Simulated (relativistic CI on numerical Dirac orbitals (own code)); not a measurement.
**The 49-electron sequence from Ac⁴⁰⁺ to Lr⁵⁴⁺**

Calculated at this level of theory: Dirac-Coulomb-Breit CI, separate exchange-only KLI orbitals for each configuration, model QED, unscaled Slater integrals (own radial code, finite nucleus).

Configurations in the expansion (outside the closed core [Kr] 4d10): 4f5s², 4f³, 5s²5p, 4f²5s, 4f5s5p, 4f5p², 4f²5p. Levels of other configurations are missing.

Energies above each ion's lowest level, in eV. Levels are followed by their leading LS label, which can pass from one level to another where the coupling changes.

```tsv
Ion	4f³ ⁴I°9/2	4f³ ⁴I°11/2	4f³ ⁴G°5/2	4f³ ²G°9/2	4f³ ⁴F°5/2	4f³ ⁴S°3/2	4f³ ²G°7/2
Ac⁴⁰⁺	0	10.011	11.529	14.133	16.733	16.876	17.011
Th⁴¹⁺	0	10.807	11.826	14.98	17.66	17.816	17.949
Pa⁴²⁺	0	11.647	12.121	15.872	18.633	18.8	18.93
Cm⁴⁷⁺	0	16.553	13.573	21.04	24.214	24.431	24.54
Bk⁴⁸⁺	0	17.685	13.86	22.226	25.484	25.71	25.814
Cf⁴⁹⁺	0	18.872	14.146	23.467	26.809	27.044	27.141
Es⁵⁰⁺	0	20.114	14.432	24.763	28.189	28.434	28.524
Fm⁵¹⁺	0	21.413	14.716	26.117	29.627	29.881	29.963
Md⁵²⁺	0	22.771	15.001	27.53	31.125	31.387	31.462
No⁵³⁺	0	24.188	15.284	29.003	32.683	32.954	33.02
Lr⁵⁴⁺	0	25.668	15.567	30.538	34.303	34.583	34.641
```

The lowest level keeps the configuration 4f³ and J = 9/2 throughout.

Between Z = 100 and 103 the energy of 4f³ ⁴I°11/2 follows a local power law Z^6.1. For orientation: electrostatic splittings inside a shell grow about linearly with the screened charge, excitations that change n as its square, and fine structure as its fourth power; written in Z itself the exponents are larger, since the screened charge grows faster in proportion.

Time and hardware: 11 timed runs behind this took 0.41 to 0.43 s of wall time each (median 0.41 s), on one thread (processor not recorded).
